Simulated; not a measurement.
Fractional charge and spin in the 7s shell of radium: the spin-up occupation runs from 0 to 1 and the spin-down occupation from 0 to 1; the fullest corner is Ra, [Rn] 7s(up 1, down 1). Calculated with a radial shooting solver on a logarithmic mesh with Libxc functionals: scalar-relativistic Kohn-Sham, BLYP, spin-polarised, spherical densities, point nucleus. Energy (eV) minus the two flat planes that join the four corners (they meet along the diagonal where the two added fractions sum to one electron); zero is where a piecewise linear energy would lie.

down \ up,0,0.25,0.5,0.75,1
0,0.000,-0.459,-0.609,-0.455,0.000
0.25,-0.459,-0.586,-0.406,0.075,-0.413
0.5,-0.609,-0.406,0.099,-0.366,-0.545
0.75,-0.455,0.075,-0.366,-0.523,-0.404
1,0.000,-0.413,-0.545,-0.404,0.000

Corners above the fullest one (they belong to Ra+ and the next ion): (up 1, down 0) 5.267 eV, (up 0, down 1) 5.267 eV, (up 0, down 0) 15.581 eV. With half an added electron in each spin the energy lies 0.099 eV from the planes (fractional-spin error, the static-correlation error of a stretched bond), and with half an added electron in spin up alone -0.609 eV (fractional-charge error). For a frontier s shell over closed shells the exact functional lies on the planes.

Run times: 15 timed runs behind this took 0.44 to 5.6 s of wall time each (median 0.45 s), on one thread (processor not recorded).
